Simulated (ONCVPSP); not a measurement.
**Po: ONCV pseudisation with LDA (Perdew-Wang 92), scalar-relativistic reference atom.**

* Element: Po (Z = 84)
* Generator: ONCVPSP 4.0.1
* Type: optimised norm-conserving Vanderbilt (ONCV)
* Functional: LDA (Perdew-Wang 92)
* Relativity: scalar-relativistic
* Frozen core: [Xe] 4f14 5d10
* Valence charge: 6
* Reference configuration: 6s2 6p4
* Partial waves: 6s: rc 1.60 bohr, ncon 3, nbas 7, qcut 4.7 1/bohr, 2 projectors, debl 1.9 Ha; 6p: rc 2.35 bohr, ncon 3, nbas 6, qcut 3.3 1/bohr, 2 projectors, debl 0.6 Ha; d scattering state at 0.05 Ha: rc 1.80 bohr, ncon 4, nbas 8, qcut 5.5 1/bohr, 1 projector
* Local potential: polynomial inside 1.05 bohr (lpopt 5, dvloc0 -1 Ha)
* Core correction: Teter function, fcfact 2, rcfact 1.75

All-electron outer shells of the reference configuration (LDA (PZ), scalar-relativistic, ld1.x):

```csv
shell,level (eV),outermost node (bohr),outermost maximum (bohr)
5p,-106.27,0.47,0.83
5d,-33.33,0.50,0.99
6s,-17.20,0.96,1.79
6p,-5.82,1.11,2.30
```

**Question.** Does the generator finish with these settings?

**Answer.** No. ONCVPSP 4.0.1 stopped with "ERROR pspot: first pseudo wave function has node, program will stop": the optimised pseudo-wave of the first projector has a node, so the radial equation cannot be inverted for a potential. It happened in the s channel.

Run time: the ONCVPSP run behind this lasted 0.19 s of wall time on one thread (processor not recorded).
